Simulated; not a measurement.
Two members of one family (Series AlMe2X), computed with an electronic-structure code in the gas phase. The two geometries come from different levels. Binding counts from free atoms in the multiplicity of their measured ground term, without zero-point energy. A dash marks a value that wasn't run or was left out as unsound. The structures are stationary points that may keep the symmetry of their start. Remarks come from the PBE and PBE0 runs and from stability tests at other levels; not every state was tested. HOMO above LUMO (over both spins in singlets and doublets, within one spin in higher multiplets; at PBE or PBE0), or a gap under 0.15 eV within one spin, warns that the state may not be the lowest or that an electron is smeared out.

First: AlMe2(PH2) (singlet, charge 0, r2SCAN-D4/def2-SVP geometry).

```xyz
12

Al    0.001    0.110    0.105
C    -1.731   -0.454   -0.614
H    -2.542   -0.215    0.097
H    -1.784   -1.538   -0.817
H    -1.985    0.074   -1.550
C     1.375   -1.186    0.626
H     1.668   -1.819   -0.231
H     0.974   -1.880    1.389
H     2.293   -0.736    1.037
P     0.329    2.384    0.558
H     1.667    2.415    0.059
H    -0.266    2.845   -0.658
```

```
                 level  HOMO (eV)  LUMO (eV)  gap (eV)  vertical IE (eV)  vertical triplet (eV)  binding per atom (eV)
   r2SCAN-D4/def2-TZVP      -6.00      -1.29      4.71              8.70                   4.09                   3.49
     PBE0-D4/def2-TZVP      -6.83      -0.82      6.01              8.81                   4.23                   3.48
    BHLYP-D4/def2-TZVP      -7.76      -0.04      7.72                 –                      –                   3.42
CAM-B3LYP-D4/def2-TZVP      -8.07       0.12      8.19                 –                      –                   3.49
     LC-ωPBE/def2-TZVP      -9.40       1.19     10.59                 –                      –                   3.46
```

Remarks: gap within one spin near zero at PBE or PBE0 (+1 doublet).

Second: AlMe2(NH2) (singlet, charge 0, PBE-D4/def2-SVP geometry).

```csv
atom,x (Å),y (Å),z (Å)
Al1,-0.090,-0.161,-0.004
C2,0.326,0.730,-1.711
H3,-0.058,0.180,-2.596
H4,1.423,0.849,-1.843
H5,-0.103,1.755,-1.744
C6,0.410,0.584,1.749
H7,0.120,-0.067,2.599
H8,-0.066,1.576,1.911
H9,1.507,0.752,1.816
N10,-0.963,-1.723,-0.049
H11,-1.277,-2.200,-0.898
H12,-1.230,-2.275,0.770
```

Problem. What does the change do? Estimate second minus first.

Solution. 
```tsv
level	Δ HOMO (eV)	Δ LUMO (eV)	Δ gap (eV)	Δ vertical IE (eV)	Δ vertical triplet (eV)	Δ binding per atom (eV)
r2SCAN-D4/def2-TZVP	-0.05	1.23	1.28	0.39	1.32	0.23
PBE0-D4/def2-TZVP	-0.30	1.12	1.42	0.50	1.44	0.23
BHLYP-D4/def2-TZVP	-0.68	0.91	1.59	–	–	0.21
CAM-B3LYP-D4/def2-TZVP	-0.54	0.93	1.46	–	–	0.24
LC-ωPBE/def2-TZVP	-0.64	1.09	1.73	–	–	0.25
```

Remarks: gap within one spin near zero at PBE or PBE0 (+1 doublet), gap within one spin near zero at PBE or PBE0 (triplet).

Wall time of the runs with 12 atoms in the input: LC-wPBE/def2-TZVP single point (2 runs), 1.5 to 2 s each; BHLYP-D4/def2-TZVP single point (2 runs), 1.5 to 2.3 s each; CAM-B3LYP-D4/def2-TZVP single point (2 runs), 1.7 to 2.4 s each; PBE0-D4/def2-TZVP single point (6 runs), 1.6 to 5.5 s each; r2SCAN-D4/def2-TZVP single point (6 runs), 2.4 to 14 s each; PBE-D4/def2-SVP relaxation, 20 s; r2SCAN-D4/def2-SVP relaxation, 38 s. They ran on 4 threads of Arm Neoverse V1 or Arm Neoverse V2. Launch command: `dft run in.yaml --threads 4 --pin off --events-out ev --progress --plain --max-ram 3916MiB`. This isn't a like-for-like benchmark. The hosts were shared, so the times are rough. The program was a development build.
